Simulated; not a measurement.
All-electron atom: Os1.5+ in [Xe] 4f14 6s2 5d(up 3, down 1.5) (fractional occupations, a model configuration). Method: scalar-relativistic Kohn-Sham, LDA (Slater exchange, Perdew-Wang correlation), spin-polarised, spherical densities, point nucleus; computed with a radial shooting solver on a logarithmic mesh with Libxc functionals.

Normalised radial functions P(r) = r R(r), r in bohr:

```
   r/bohr * 5p down (the largest magnitude, 1.09, reaches the edge; | marks zero)
 0.001201                             *
  0.00188                             *
 0.002942                             *
 0.004605                             |*
 0.007266                             |*
  0.01137                             | *
   0.0178                             |   *
  0.02786                             |     *
  0.04361                             |      *
   0.0688                             | *
   0.1077                      *      |
   0.1686                     *       |
   0.2638                             |      *
   0.4129                             |            *
   0.6515                  *          |
     1.02  *                          |
    1.596             *               |
    2.498                         *   |
     3.91                             *
    6.169                             *
```

5p down: eigenvalue -67.606 eV, 3 radial nodes at r = 0.0764, 0.222, 0.548 bohr, <r> = 1.16 bohr, 90 % of the charge inside 1.68 bohr.

Timing: the run behind this took 0.37 s on one thread (processor not recorded).
